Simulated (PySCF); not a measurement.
Members of one series of related molecules.

All values: B3LYP/def2-SVPD (PySCF) at GFN2-xTB geometries, gas phase, one conformer each. Core orbitals are frozen in the response; Δα² is half the sum of the squared differences of the principal polarisabilities.

(1) Rank by HOMO–LUMO gap, lowest first.
A. `[SiH2](CC(F)(F)F)[C@@H](F)Cl`
B. `F[C@@H](Cl)[SiH2]CCl`
C. `C#CC[SiH2][C@@H](F)Cl`

(2) Rank by polarisability anisotropy Δα, highest first.
A. `[F:1][C@@H:2]([Cl:3])[SiH2:4][CH2:5][C:6]([F:7])([F:8])[F:9]` with F1–C2–Si4–C5 -58°, C2–Si4–C5–C6 179°
B. `[F:1][C@H:2]([Cl:3])[SiH2:4][CH2:5][CH2:6][Cl:7]` with F1–C2–Si4–C5 -173°, C2–Si4–C5–C6 -160°, Si4–C5–C6–Cl7 -48°
C. `[F:1][C@@H:2]([Cl:3])[SiH2:4][CH2:5][CH2:6][SiH3:7]` with F1–C2–Si4–C5 -57°, C2–Si4–C5–C6 173°, Si4–C5–C6–Si7 69°
D. `[F:1][CH2:2][CH2:3][SiH2:4][C@@H:5]([F:6])[Cl:7]` with F1–C2–C3–Si4 -51°, C2–C3–Si4–C5 -177°, C3–Si4–C5–F6 180°
E. `[CH:1]#[C:2][CH2:3][SiH2:4][C@@H:5]([F:6])[Cl:7]` with C2–C3–Si4–C5 62°, C3–Si4–C5–F6 61°
F. `[F:1][CH2:2][SiH2:3][C@H:4]([F:5])[Cl:6]` with F1–C2–Si3–C4 61°, C2–Si3–C4–F5 -173°

## Answers

(1) C (7.36 eV), B (7.50 eV), A (7.83 eV).

(2) E (4.48 Å³), B (4.13 Å³), C (3.54 Å³), D (2.74 Å³), A (2.39 Å³), F (1.85 Å³).

All values together:

```tsv
SMILES	change	formula	μ (D)	HOMO (eV)	LUMO (eV)	α (Å³)	Δα (Å³)	electrons	α per electron (Å³)
C[SiH2][C@@H](F)Cl	parent	C2H6ClFSi	1.96	-7.99	-0.23	10.03	1.82	58	0.173
FC[SiH2][C@H](F)Cl	H on C replaced by F	C2H5ClF2Si	2.06	-8.18	-0.42	10.07	1.85	66	0.153
F[C@@H](Cl)[SiH2]CC[SiH3]	H on C replaced by CH2SiH3	C3H10ClFSi2	1.71	-7.96	-0.37	15.64	3.54	82	0.191
F[C@@H](Cl)[SiH2]CC(F)(F)F	H on C replaced by CF3	C3H5ClF4Si	1.84	-8.40	-0.58	11.87	2.39	90	0.132
F[C@H](Cl)[SiH2]CCCl	H on C replaced by CH2Cl	C3H7Cl2FSi	2.66	-8.00	-0.25	13.68	4.13	82	0.167
CCC[SiH2][C@@H](F)Cl	H on C replaced by C2H5	C4H10ClFSi	2.79	-7.91	-0.16	13.67	3.65	74	0.185
FCC[SiH2][C@@H](F)Cl	H on C replaced by CH2F	C3H7ClF2Si	3.30	-8.06	-0.25	11.83	2.74	74	0.160
FC(F)C[SiH2][C@H](F)Cl	H on C replaced by CHF2	C3H6ClF3Si	2.78	-8.13	-0.29	11.82	2.04	82	0.144
F[C@@H](Cl)[SiH2]CC(Cl)Cl	H on C replaced by CHCl2	C3H6Cl3FSi	0.16	-8.14	-0.73	15.57	3.61	98	0.159
F[C@@H](Cl)[SiH2]CCl	H on C replaced by Cl	C2H5Cl2FSi	2.09	-8.11	-0.61	11.90	1.82	74	0.161
C#CC[SiH2][C@@H](F)Cl	H on C replaced by ethynyl	C4H6ClFSi	2.18	-7.54	-0.18	13.07	4.48	70	0.187
```

Conformers: `[CH3:1][SiH2:2][C@@H:3]([F:4])[Cl:5]` with C1–Si2–C3–F4 -59°; `[F:1][CH2:2][SiH2:3][C@H:4]([F:5])[Cl:6]` with F1–C2–Si3–C4 61°, C2–Si3–C4–F5 -173°; `[F:1][C@@H:2]([Cl:3])[SiH2:4][CH2:5][CH2:6][SiH3:7]` with F1–C2–Si4–C5 -57°, C2–Si4–C5–C6 173°, Si4–C5–C6–Si7 69°; `[F:1][C@@H:2]([Cl:3])[SiH2:4][CH2:5][C:6]([F:7])([F:8])[F:9]` with F1–C2–Si4–C5 -58°, C2–Si4–C5–C6 179°; `[F:1][C@H:2]([Cl:3])[SiH2:4][CH2:5][CH2:6][Cl:7]` with F1–C2–Si4–C5 -173°, C2–Si4–C5–C6 -160°, Si4–C5–C6–Cl7 -48°; `[CH3:1][CH2:2][CH2:3][SiH2:4][C@@H:5]([F:6])[Cl:7]` with C1–C2–C3–Si4 -179°, C2–C3–Si4–C5 -178°, C3–Si4–C5–F6 180°; `[F:1][CH2:2][CH2:3][SiH2:4][C@@H:5]([F:6])[Cl:7]` with F1–C2–C3–Si4 -51°, C2–C3–Si4–C5 -177°, C3–Si4–C5–F6 180°; `[F:1][CH:2]([F:3])[CH2:4][SiH2:5][C@H:6]([F:7])[Cl:8]` with F1–C2–C4–Si5 -55°, C2–C4–Si5–C6 76°, C4–Si5–C6–F7 180°; `[F:1][C@@H:2]([Cl:3])[SiH2:4][CH2:5][CH:6]([Cl:7])[Cl:8]` with F1–C2–Si4–C5 -60°, C2–Si4–C5–C6 177°, Si4–C5–C6–Cl7 58°; `[F:1][C@@H:2]([Cl:3])[SiH2:4][CH2:5][Cl:6]` with F1–C2–Si4–C5 176°, C2–Si4–C5–Cl6 -63°; `[CH:1]#[C:2][CH2:3][SiH2:4][C@@H:5]([F:6])[Cl:7]` with C2–C3–Si4–C5 62°, C3–Si4–C5–F6 61°.

Problem. Give the shifts from the parent, `C[SiH2][C@@H](F)Cl`.

Solution. 
```csv
SMILES,change in μ (D),change in HOMO (eV),change in LUMO (eV),change in mean α (Å³)
FC[SiH2][C@H](F)Cl,+0.10,-0.19,-0.19,+0.04
F[C@@H](Cl)[SiH2]CC[SiH3],-0.25,+0.03,-0.14,+5.61
F[C@@H](Cl)[SiH2]CC(F)(F)F,-0.12,-0.41,-0.35,+1.84
F[C@H](Cl)[SiH2]CCCl,+0.70,-0.01,-0.02,+3.65
CCC[SiH2][C@@H](F)Cl,+0.83,+0.08,+0.07,+3.64
FCC[SiH2][C@@H](F)Cl,+1.34,-0.07,-0.02,+1.80
FC(F)C[SiH2][C@H](F)Cl,+0.82,-0.14,-0.06,+1.79
F[C@@H](Cl)[SiH2]CC(Cl)Cl,-1.80,-0.15,-0.50,+5.54
F[C@@H](Cl)[SiH2]CCl,+0.13,-0.12,-0.38,+1.87
C#CC[SiH2][C@@H](F)Cl,+0.22,+0.45,+0.05,+3.04
```

Problem. How closely does the mean polarisability follow the number of electrons in this set?

Solution. The correlation coefficient is 0.68; α per electron runs from 0.132 to 0.191 Å³.

Cost: 11 timed runs behind this (TDDFT B3LYP/def2-SVPD; inputs of 11 to 17 atoms) took 19 s to 1.7 min of wall time each (median 72 s), on one thread of various Arm Neoverse processors. The hosts were shared with other jobs, which can slow a run.
